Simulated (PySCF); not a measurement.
States of one metal complex from SC-NEVPT2 in the d shell, PySCF, above the ground state:

```
2S+1  degeneracy  energy / cm⁻¹  f (electric dipole)
   2           1              0                    –
   2           2           5769                    0
   2           2          23369              1.3e-03
```

Question: Which of these complexes, all computed at model or optimised geometries, gave the data?
A. [TiF6]3- (d1, octahedral)
B. [Cu(NCH)4]2+ (d9, square planar)
C. [CuI4]2- (d9, tetrahedral)
D. TiF3 (d1, trigonal planar)

Answer: D. TiF3 (d1, trigonal planar) has 2A1', then 2E'' at 5769, 2E' at 23369 cm⁻¹ (NEVPT2). The others: [TiF6]3- (d1, octahedral) has 2T2g, then 2Eg at 18145 cm⁻¹ (NEVPT2); [Cu(NCH)4]2+ (d9, square planar) has 2A2, then 2A1 at 13238, 2A1 at 13314 cm⁻¹ (NEVPT2); [CuI4]2- (d9, tetrahedral) has 2T2, then 2E at 2753 cm⁻¹ (NEVPT2).

The d shell alone is too small an active space for [CuI4]2- (Cu(II) with such soft donors has much ligand-hole, Cu(I)-like character): its levels, fitted parameters, g values and moments show what this model gives and aren't sound predictions.

On TiF3: No frequencies were computed for the optimised geometry. NEVPT2 lifts 2E'' from 3426 to 5769 cm⁻¹; on the d shell alone such lifts tend to overshoot. NEVPT2 on the d shell alone tends to put d–d bands too high for such charged or covalently bound ions.

Timing: 4 timed runs behind this (inputs of 4 to 13 atoms) needed 1.4 to 46 s of wall time each, on one thread of various Arm Neoverse and Intel Xeon processors. The hosts were shared with other jobs.
